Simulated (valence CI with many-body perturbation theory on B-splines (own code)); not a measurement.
# E1 transitions of Ts CXII

Calculated by valence CI with perturbative core correlation (CI+MBPT): four valence electrons over a frozen Dirac-Fock core [He], a basis of 11 s, 11 p, 9 d, 7 f, 5 g, 2 h, 1 i functions for each j, with the one-electron correlation potential Σ1, the two-electron term Σ2, the three-electron term Σ3, Breit, model QED; selected CI, second order for the rest (own B-spline code, finite nucleus).

No measured spectrum was set against this ion. As an estimate, large intervals hold to a few tenths of a per cent, small ones and those within an open d or f shell to about a per cent. Among the levels kept, up to 300 cm⁻¹ of a level comes from second order outside the variational space, and about a tenth of that is noise between levels of different J, which matters for small intervals. The start configuration was taken from a lighter ion of the sequence.

Lines 201 to 236 of 236 in falling wavelength, among levels below 47770 eV, chosen from the strongest by gf and those to the six lowest levels. Wavelengths and rates use the calculated energies. Electric multipoles are in the length gauge, E1 and E2 with the static RPA response of the core. Weak lines are less certain than strong ones. Lines between different terms over intervals too small for the method are left out, as are lines whose strength nearly cancels. The highest levels of a list are the least certain.

Levels are named by their leading jj configuration (3d3/2^4 stands for four electrons in 3d with j = 3/2), which in mixed levels can hold well under half, so a name can repeat and another be missing. Letters in brackets count levels of one name in rising energy.

```tsv
λ vac (Å)	Upper	Lower	A (s⁻¹)	log gf	Branch %
0.4869	(2s 2p1/2^2 3p3/2) J=1	(2s^2 2p1/2 2p3/2) J=1	5.23e+12	-3.25	0.4
0.4815	(2s 2p1/2^2 3d5/2) J=2	(2s 2p1/2^2 2p3/2) J=1	9.05e+15	0.20	87.2
0.4786	(2s 2p1/2^2 3d5/2) J=3	(2s 2p1/2^2 2p3/2) J=2	1.01e+16	0.38	99.9
0.4782	(2s 2p1/2^2 3d5/2) J=2	(2s 2p1/2^2 2p3/2) J=2	9.52e+14	-0.79	9.2
0.4780	(2s^2 2p1/2 3d5/2) J=3	(2s^2 2p1/2 2p3/2) J=2	1.01e+16	0.38	99.9
0.4780	(2s^2 2p1/2 3d5/2) J=2	(2s^2 2p1/2 2p3/2) J=2	1.03e+15	-0.75	10.1
0.4779	(2s^2 2p1/2 3d5/2) J=2	(2s^2 2p1/2 2p3/2) J=1	9.16e+15	0.20	89.8
0.4179	(2p1/2 2p3/2^3) J=1	(2s 2p1/2^2 2p3/2) J=1	1.42e+12	-3.95	0.0
0.4178	(2p1/2 2p3/2^3) J=2	(2s 2p1/2^2 2p3/2) J=1	1.10e+11	-4.84	0.0
0.4176	(2s 2p1/2 2p3/2^2) J=1 [a]	(2s^2 2p1/2^2) J=0	2.27e+11	-4.75	0.0
0.4176	(2s 2p1/2 2p3/2^2) J=1 [b]	(2s^2 2p1/2^2) J=0	8.66e+11	-4.17	0.0
0.4164	(2s 2p3/2^3) J=2	(2s^2 2p1/2 2p3/2) J=2	2.10e+11	-4.56	0.0
0.4163	(2s 2p3/2^3) J=2	(2s^2 2p1/2 2p3/2) J=1	1.17e+11	-4.82	0.0
0.4154	(2p1/2 2p3/2^3) J=1	(2s 2p1/2^2 2p3/2) J=2	1.90e+11	-4.83	0.0
0.4153	(2p1/2 2p3/2^3) J=2	(2s 2p1/2^2 2p3/2) J=2	2.15e+11	-4.56	0.0
0.4139	(2s 2p3/2^3) J=1	(2s^2 2p1/2 2p3/2) J=2	2.02e+11	-4.81	0.0
0.4138	(2s 2p3/2^3) J=1	(2s^2 2p1/2 2p3/2) J=1	1.42e+12	-3.96	0.0
0.3931	(2s^2 2p1/2 4p1/2) J=1	(2s 2p1/2^2 2p3/2) J=1	4.82e+10	-5.47	0.0
0.3926	(2s^2 2p1/2 4p1/2) J=0	(2s 2p1/2^2 2p3/2) J=1	2.02e+12	-4.33	0.2
0.3909	(2s^2 2p1/2 4p1/2) J=1	(2s 2p1/2^2 2p3/2) J=2	1.54e+11	-4.98	0.0
0.3883	(2s 2p1/2^2 4s) J=1	(2s 2p1/2^2 2p3/2) J=1	1.48e+14	-2.00	8.0
0.3880	(2s 2p1/2^2 4s) J=0	(2s 2p1/2^2 2p3/2) J=1	8.96e+14	-1.69	49.6
0.3861	(2s 2p1/2^2 4s) J=1	(2s 2p1/2^2 2p3/2) J=2	7.83e+14	-1.28	42.4
0.3858	(2s^2 2p1/2 4s) J=1	(2s^2 2p1/2 2p3/2) J=2	7.80e+14	-1.28	38.7
0.3858	(2s^2 2p1/2 4s) J=0	(2s^2 2p1/2 2p3/2) J=1	9.29e+14	-1.68	50.3
0.3858	(2s^2 2p1/2 4s) J=1	(2s^2 2p1/2 2p3/2) J=1	1.56e+14	-1.98	7.7
0.3801	(2s 2p1/2^2 4p1/2) J=1	(2s^2 2p1/2 2p3/2) J=2	1.58e+11	-4.99	0.0
0.3801	(2s 2p1/2^2 4p1/2) J=0	(2s^2 2p1/2 2p3/2) J=1	1.77e+12	-4.42	0.1
0.3801	(2s 2p1/2^2 4p1/2) J=1	(2s^2 2p1/2 2p3/2) J=1	8.64e+10	-5.25	0.0
0.3538	(2s^2 2p1/2 3s) J=1	(2s^2 2p1/2^2) J=0	3.68e+14	-1.68	11.5
0.3481	(2s 2p1/2^2 3p1/2) J=1	(2s^2 2p1/2^2) J=0	5.11e+15	-0.56	99.1
0.3129	(2s^2 2p1/2 3d3/2) J=1	(2s^2 2p1/2^2) J=0	1.54e+16	-0.17	89.0
0.3103	(2s 2p1/2^2 3p3/2) J=1	(2s^2 2p1/2^2) J=0	1.06e+15	-1.34	78.2
0.2789	(2s 2p3/2^3) J=1	(2s^2 2p1/2^2) J=0	1.73e+06	-10.22	0.0
0.2659	(2s^2 2p1/2 4s) J=1	(2s^2 2p1/2^2) J=0	1.62e+14	-2.29	8.0
0.2632	(2s 2p1/2^2 4p1/2) J=1	(2s^2 2p1/2^2) J=0	1.88e+15	-1.23	61.3
```

Time and hardware: the calculation behind this needed 2.4 min of wall time on one thread of Arm Neoverse V2. The host was shared with other jobs, which can slow a run.
